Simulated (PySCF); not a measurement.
Structure problem from calculated spectra and properties.

Formula: C9H9N.

* 13C NMR: chemical shifts (computed TMS as zero) by class: 127.0 (2 C), 122.9 (2 C), 121.9 (1 C), 118.6 (1 C), 92.6 (1 C), 83.7 (1 C), 37.7 (1 C) ppm [GIAO KT2/pcSseg-1]
* Polarisability: 120.0 au [wB97X-D/def2-SVPD]
* Rotational structure: rotational constants A, B, C: 4.548, 0.551, 0.494 GHz [PBE0-D3(BJ)/def2-SVP]
* UV, first state: lowest singlet excitation: 5.16 eV (240 nm, f = 0.001) [TDDFT wB97X-D/def2-SVPD]
* Dipole: 1.24 D [wB97X-D/def2-SVPD]
* 1H NMR: chemical shifts (computed TMS as zero) by class: 7.16 (2 H), 7.05 (2 H), 7.00 (1 H), 3.84 (2 H), 0.50 (2 H) ppm [GIAO KT2/pcSseg-1]

Gas-phase values; electronic properties from PySCF, density fitting. Levels stand in brackets. Isolated species at its PBE0-D3(BJ)/def2-SVP geometry (one conformer only). NMR values are class means; diastereotopic atoms form classes of their own.

Problem. What is the compound? Reason from the data.

Solution. Numbering: `[NH2:1][CH2:2][C:3]#[C:4][c:5]1[cH:6][cH:7][cH:8][cH:9][cH:10]1`. Its formula, C9H9N, gives 6 degrees of unsaturation: 1 ring and 5 π bonds in the structure found (Kekulé form). 9 carbons fall into 7 classes; from least to most shielded: aromatic CH carbon [C6/C10] (127.0 ppm, 2 C), aromatic CH carbon [C7/C9] (122.9 ppm, 2 C), aromatic CH carbon [C8] (121.9 ppm), substituted aromatic carbon [C5] (118.6 ppm), alkyne carbon [C3] (92.6 ppm), alkyne carbon [C4] (83.7 ppm), chain sp3 carbon bound to nitrogen [C2] (37.7 ppm). Hydrogen classes from least to most shielded: 2 H on the ortho carbons, C6/C10 (7.16 ppm), 2 H on the meta carbons, C7/C9 (7.05 ppm), 1 H on the para carbon, C8 (7.00 ppm), 2 H on an sp3 carbon bound to nitrogen, C2 (3.84 ppm), 2 H on a primary amine nitrogen, N1 (0.50 ppm). By its constants the optimised geometry is an asymmetric top. Structure: `NCC#CC1=CC=CC=C1`. Computed isomers that give other values at the same levels: `C=CC#Cn1ccc(C)c1` (rotational constant A: 4.786 GHz; this holds for the one conformer computed); `C#C/C(C#N)=C\CC(=C)C` (13C chemical shifts (computed TMS as zero) by class: 157.1 (1 C), 140.8 (1 C), 113.6 (1 C), 110.4 (1 C), 96.1 (1 C), 86.2 (1 C), 73.7 (1 C), 45.3 (1 C), 23.9 (1 C) ppm); `N#CCC1=C[C@@H]2C=C[C@H]1C2` (13C chemical shifts (computed TMS as zero) by class: 148.3 (1 C), 143.3 (1 C), 141.6 (1 C), 138.9 (1 C), 109.2 (1 C), 81.4 (1 C), 55.9 (1 C), 55.2 (1 C), 23.1 (1 C) ppm). The assignments are read from this structure; whether some other isomer fits the data as well wasn't checked.

Conformer computed: `[NH2:1][CH2:2][C:3]#[C:4][c:5]1[cH:6][cH:7][cH:8][cH:9][cH:10]1`: H–N1–C2–C3 58°, H–N1–C2–C3 -58°.

Wall times with 19 atoms in the input: KT2/pcSseg-1 NMR shielding (3 runs), 55 to 63 s each; PBE0-D3(BJ)/def2-SVP geometry optimisation (2 runs), 1.9 to 2.8 min each; TDDFT wB97X-D/def2-SVPD, 6.5 min. They ran on one thread (processor not recorded). The times give a sense of scale, and aren't a controlled comparison.
